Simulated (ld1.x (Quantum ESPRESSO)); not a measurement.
## Plane-wave convergence, TM potential for tellurium (Te)

* Element: Te (Z = 52)
* Generator: ld1.x (Quantum ESPRESSO) 7.5
* Type: norm-conserving Troullier–Martins (Kleinman–Bylander form)
* Functional: LDA (PZ)
* Relativity: scalar-relativistic
* Frozen core: [Ar] 3d10
* Valence charge: 24
* Reference configuration: 4s2 4p6 4d10 5s2 5p4
* Partial waves: 4s (bound): rc 1.05 bohr; 4d (bound): rc 0.85 bohr; 4p (bound): rc 1.20 bohr
* Local potential: the p channel
* Core correction: none

Occupied shells without a wave of their own: 5p, 5s. They enter only through the test configuration that unscreens the potential.

The pseudo-atom Hamiltonian at the reference potential is diagonalised in spherical Bessel functions j_l(qr) that vanish at 20 bohr, with q² up to the cutoff. All-electron valence levels (Ry): 4s -12.0532, 5s -1.1290, 4d -3.0646, 4p -8.3930, 5p -0.4496.

Q: How do the lowest levels (Ry) of each channel move with the cutoff, and are there ghosts?

A:

```tsv
cutoff (Ry)	s #1	s #2	s #3	d #1	p #1	p #2	f #1	f #2	Σ f·Δε (mRy)
8	-10.3759	-0.7489	-0.0093	-0.1403	-3.8142	-0.0877	0.1140	0.2390	62570.8
18	-11.2678	-1.1029	-0.0357	-1.0512	-7.0473	-0.2868	0.1140	0.2389	30775.3
35	-11.5584	-1.1271	-0.0376	-2.2279	-8.3259	-0.4550	0.1140	0.2389	10033.5
55	-11.9615	-1.1867	-0.0418	-2.8396	-8.3777	-0.4793	0.1140	0.2389	2583.0
90	-12.0180	-1.2046	-0.0431	-3.0409	-8.3907	-0.4801	0.1140	0.2389	339.9
140	-12.0483	-1.2109	-0.0436	-3.0628	-8.3928	-0.4807	0.1140	0.2389	33.1
230	-12.0526	-1.2126	-0.0437	-3.0644	-8.3931	-0.4807	0.1140	0.2389	2.9
400	-12.0533	-1.2129	-0.0438	-3.0645	-8.3931	-0.4807	0.1140	0.2389	0.0
```

Result: no extra level below or beside the all-electron valence levels (s, d, p, f tested); 10 mRy is reached at 180 Ry and 1 mRy at 300 Ry.

The potential misses its own reference levels by up to 1.1 eV, so it is not fit for use. Its largest configuration-test error is -2436 meV.

The run behind this took 2.2 s of wall time on one thread (processor not recorded).
